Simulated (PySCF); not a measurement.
**Diatomics of Fr with the halogens**

CCSD(T) with triple-zeta basis sets in PySCF, for the lowest determinant that a PBE0 search found; no spin–orbit coupling. De refers to high-spin ground-configuration atoms.

```csv
M,basis,"reference, frozen orbitals",state (unpaired electrons),Re (Å),ωe (cm⁻¹),De (eV)
F,cc-pVTZ-X2C/cc-pVTZ-DK,"RHF, 35",singlet (closed shell),2.410,357,4.82
Br,cc-pVTZ-X2C/cc-pVTZ-DK,"RHF, 43",singlet (closed shell),3.155,135,3.82
```

(1) The row for M = Cl is missing. Estimate Re, ωe and De as the mean of the rows for F and Br, and compare with the calculation.

Correlated steps freeze the inner cores (35 to 43 orbitals); shallow outer-core shells are correlated. Spin–orbit coupling is left out, which matters for elements this heavy, above all for dissociation energies. Where the molecule has an RHF reference, its open-shell atoms are computed with UHF.

## Answers

(1) The means are 2.782 Å, 246 cm⁻¹ and 4.32 eV. RHF-CCSD(T) in cc-pVTZ-X2C/cc-pVTZ-DK gives FrCl as a singlet (closed shell) with Re = 2.989 Å, ωe = 201 cm⁻¹, De = 4.11 eV, so the estimate is off by -20.6 pm, +22 % and +0.21 eV.
